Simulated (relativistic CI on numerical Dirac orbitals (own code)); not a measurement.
Radial Dirac CI calculation of Cm3+.

Command:

```sh
python run_levels.py task.json out
```

Input:

```
atom Cm  Z=96  charge=3  electrons=93
nucleus A=247  rms_radius_fm=5.8153
hamiltonian dirac-coulomb  breit=on  qed=on  c_scale=1
orbitals kli  potential=per-configuration
slater_scale 1
correlation none
mixing on
grid step=0.0125 r_max=64.9
scf mixing=0.4 start=green max_iterations=150 tolerance=2e-08 node_fill=0.05
configurations
  [Rn] 5f7
end
```

Output:

```
SCF 1: [Rn] 5f7
 iter      energy (Ha)   residual   last orbital (Ha)
    1    -31257.091368   3.46e+00     -3.53129
    2    -31317.363500   1.21e+00     -2.25578
    3    -31322.507155   3.94e-01     -1.96585
    4    -31323.055322   1.47e-01     -2.02758
    5    -31323.136280   3.54e-02     -1.97663
    6    -31323.135573   8.76e-03     -1.95560
    7    -31323.138598   3.21e-03     -1.96138
    8    -31323.138153   4.24e-04     -1.96103
    9    -31323.138099   1.76e-04     -1.96094
   10    -31323.138060   5.91e-06     -1.96086
   11    -31323.138060   6.04e-08     -1.96086
   12    -31323.138060   2.44e-08     -1.96086
   13    -31323.138060   1.55e-09     -1.96086
orbital energies (Ha): 5p3/2 -9.5057  5d3/2 -5.7666  5d5/2 -5.3718  6s -3.1676  6p1/2 -2.4072  6p3/2 -1.9609  5f5/2 -1.3928  5f7/2 -1.3418
configuration averages (Ha): Dirac-Coulomb, Breit, QED
  5f7                         -31323.138060   43.962284   31.225887
levels: no., configuration, term, J, E (cm-1), weight
   1 5f7                    8S*  7/2              0.0  0.87
   2 5f7                    6P*  7/2          24287.9  0.29
   3 5f7                    6P*  5/2          26719.3  0.56
   4 5f7                    6I*  7/2          28018.7  0.61
   5 5f7                    6P*  3/2          28583.0  0.69
   6 5f7                    6I*  9/2          29576.0  0.70
   7 5f7                    6I*  17/2         30757.9  0.79
   8 5f7                    6I*  11/2         31044.7  0.82
   9 5f7                    6I*  13/2         31813.0  0.85
  10 5f7                    6I*  15/2         31994.8  0.87
  11 5f7                    6D*  9/2          33472.5  0.63
  12 5f7                    6D*  7/2          36145.7  0.46
  13 5f7                    6D*  1/2          36989.9  0.94
  14 5f7                    6D*  3/2          37755.9  0.66
lowest total energy -31248.316911 Ha
end: converged
```

With so few configurations and no correlation, terms lie too far apart (by 10 to 50 % or more near neutrality), their order can be wrong, and levels of other configurations are missing.
